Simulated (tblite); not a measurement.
Compound: C₅H₈N₂O.
Cartesian coordinates in Å at the GFN2-xTB level; atoms count from 1:
```xyz
16
C5H8N2O angstrom
C      2.231    1.526    1.211
C      1.429    0.477    1.354
N      0.684    0.009    0.292
C     -0.099   -0.979    0.435
C     -0.919   -1.478   -0.698
C     -1.814   -0.380   -1.304
N     -1.128    0.727   -1.635
O     -2.995   -0.548   -1.496
H      2.819    1.901    2.028
H      2.316    2.030    0.264
H      1.336   -0.043    2.310
H     -0.217   -1.492    1.399
H     -0.263   -1.806   -1.508
H     -1.552   -2.310   -0.393
H     -0.200    0.840   -1.241
H     -1.639    1.534   -1.954
```

Method: GFN2-xTB as coded in tblite; computed harmonic values from a numerical Hessian at the method's own geometry, unscaled. The method is semi-empirical: single wavenumbers can be off by several per cent or more. One conformer, not necessarily the lowest.

Harmonic wavenumbers (cm⁻¹): 59.4, 68.3, 119.0, 149.3, 211.3, 298.9, 367.6, 469.2, 493.5, 515.4, 546.4, 607.0, 650.2, 688.4, 831.3, 872.7, 888.9, 928.0, 965.6, 1000.5, 1073.1, 1080.0, 1120.3, 1203.0, 1248.0, 1283.6, 1288.7, 1330.0, 1381.7, 1431.6, 1441.6, 1644.4, 1689.7, 1788.9, 2851.0, 2933.0, 2963.0, 3031.8, 3118.6, 3154.2, 3309.9, 3499.0.

A = 5268, B = 1048, C = 917.6 MHz; mass 112.064 u (most abundant isotopes); point group C1, symmetry number 1.

Zero-point energy?

½Σν̃ = 27298 cm⁻¹ = 326.56 kJ/mol.

Entropy at 273.15 K, 1 bar (ideal gas, RRHO, classical rotation)?

Translation 165.89, rotation 118.32, vibration 91.31: S = 375.5 J/(mol K).

And Cp and H(273.15 K) − H(0)?

Cp = 131.04 J/(mol K), of which vibrations give 97.78 (their classical limit is 42 R = 349.2); H(273.15 K) − H(0) = 22.37 kJ/mol without the zero-point energy, 13.28 from vibrations.

Blend soft modes into free rotors: weight 1/[1 + (100 cm⁻¹/ν̃)⁴] for the oscillator and the rest for a rotor with moment μB/(μ + B), μ = h/(8π²ν), B = 10⁻⁴⁴ kg m². What vibrational entropy results?

83.97 J/(mol K) in place of 91.31, which changes −T·S at 273.15 K by +2.00 kJ/mol.

Which modes carry the vibrational entropy at 273.15 K?

59.4 cm⁻¹: 18.01; 68.3 cm⁻¹: 16.86; 119.0 cm⁻¹: 12.33; 149.3 cm⁻¹: 10.52; 211.3 cm⁻¹: 7.84; 298.9 cm⁻¹: 5.35 J/(mol K); the other 36 give 20.39 together.

Hindered rotation and anharmonicity are outside this model. Other conformers, if any are populated, would add a mixing term that is left out. The structure is chiral; the term R ln 2 for an equal mix with its mirror image is left out.

Run time: the GFN2-xTB harmonic vibrations run behind this (16 atoms in its input) needed 0.58 s (wall time) on one thread of AMD EPYC 7R43, with a peak memory of 0.18 GiB. The host was shared with other jobs.
